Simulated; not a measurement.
Exchange energies: the exact (Fock) value of the Kohn-Sham orbitals and density-functional approximations, in hartree. Species: Gd3+ [Xe] 4f7; Fr4+ [Hg] 6p3. All-electron calculation, non-relativistic Kohn-Sham, LDA (Slater exchange, Perdew-Wang correlation), spin-polarised, spherical densities, point nucleus. Program: a radial shooting solver on a logarithmic mesh with Libxc functionals. Every spin shell is full or empty, so the densities are truly spherical. Functionals are evaluated on that one density, not self-consistently.

functional,Gd3+,Fr4+
exact,-235.689,-393.176
LDA,-225.78,-378.62
B88,-236.06,-393.29
PBE,-235.04,-391.71
revPBE,-235.30,-392.03
RPBE,-235.40,-392.15
OPTX,-239.64,-400.87
SOGGA,-231.15,-386.18
G96,-236.93,-394.89
EV93,-234.93,-390.96
TPSS,-235.07,-391.29
SCAN,-236.13,-393.23
MS2,-234.41,-390.42

Run times: of two timed runs behind this, the shorter needed 0.23 s of wall time and the longer 0.28 s, on one thread of Intel Xeon Platinum 8375C. The hosts were shared with other jobs, which can slow a run.
